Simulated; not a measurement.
Cost and result for the atomization energy of C2H6GeO2, SMILES `C[C@@H]1[O][Ge@@H]1[OH]` (11 atoms, 11 bonds).

Cartesian coordinates in Å:
```
C -1.449 0.318 0.271
C -0.024 0.734 0.470
O 0.691 1.099 -0.737
Ge 1.462 -0.360 0.023
O 1.297 -1.827 -0.946
H -1.547 -0.482 -0.466
H -1.886 -0.025 1.212
H -2.034 1.172 -0.088
H 0.104 1.467 1.271
H 2.929 -0.237 0.405
H 0.458 -1.859 -1.414
```

The species carries charge 0 and has multiplicity 1. Correlated methods include outer-core shells of Ge, which these sets cover unevenly. Scalar relativity is left out up to krypton. Geometry: relaxed with PBE0-D4/def2-TZVP. It is one conformer, not always the lowest. Program: an electronic-structure code. All runs use 4 threads of an Arm Neoverse V2 on a shared host. Times are those of one run each, without the atoms' runs, and a repeat can differ threefold. Electronic energies, without spin–orbit coupling; frozen cores. CCSD(T)/CBS adds CCSD(T) − MP2 in def2-TZVPP to the MP2 limit, and its time is that of the two runs behind it. T1 = 0.014. With those shells the extrapolation isn't a true limit. B3LYP takes the VWN-RPA correlation (the form of Gaussian; ORCA's B3LYP/G).

CCSD(T)/CBS is a level of theory with its own doubt, some kJ/mol a heavy atom from the limit and from the frozen cores, so smaller differences don't rank the functionals.

```csv
level,functions,wall time,atomization (kJ/mol),difference from CCSD(T)/CBS,per bond
PBE-D4/def2-TZVPP (with forces),256,2.5 s,4142.9,81.3,7.4
PBE0-D4/def2-TZVPP,256,3.1 s,4036.5,-25.1,-2.3
r2SCAN-D4/def2-TZVPP (with forces),256,4.6 s,4062.8,1.2,0.1
B3LYP-D4/def2-TZVPP (with forces),256,4.8 s,4018.8,-42.8,-3.9
B2PLYP/def2-TZVPP,256,6 s,3995.7,-65.9,-6.0
ωB97X-V/def2-TZVPP,256,8 s,4052.8,-8.8,-0.8
ωB97M-V/def2-TZVPP (with forces),256,12 s,4038.8,-22.8,-2.1
MP2/def2-QZVPP,497,26 s,4106.4,44.8,4.1
CCSD(T)/def2-TZVPP,256,4.5 min,3954.1,-107.5,-9.8
CCSD(T)/CBS(def2),–,4.9 min,4061.6,0.0,0.0
```

The D4 term adds +33.6 kJ/mol with B3LYP and +17.6 kJ/mol with PBE0; it sums over pairs of atoms, weighted by their polarisabilities, and B3LYP, whose exchange is more repulsive, gets the larger term. From PBE to PBE0 (25 % exact exchange), in def2-TZVPP and without D4, the atomization energy moves by −103.1 kJ/mol: exact exchange takes away binding that semilocal exchange gives to molecules. In def2-TZVPP, CCSD(T) changes the Hartree–Fock value by +1173.8 kJ/mol (the triples alone add +76.5 kJ/mol) and MP2 changes it by +1262.6 kJ/mol; breaking electron pairs costs correlation energy, which Hartree–Fock lacks.

For some Ge, Se and Sn compounds the MP2-based and the directly extrapolated limit differ by 10 to 25 kJ/mol.
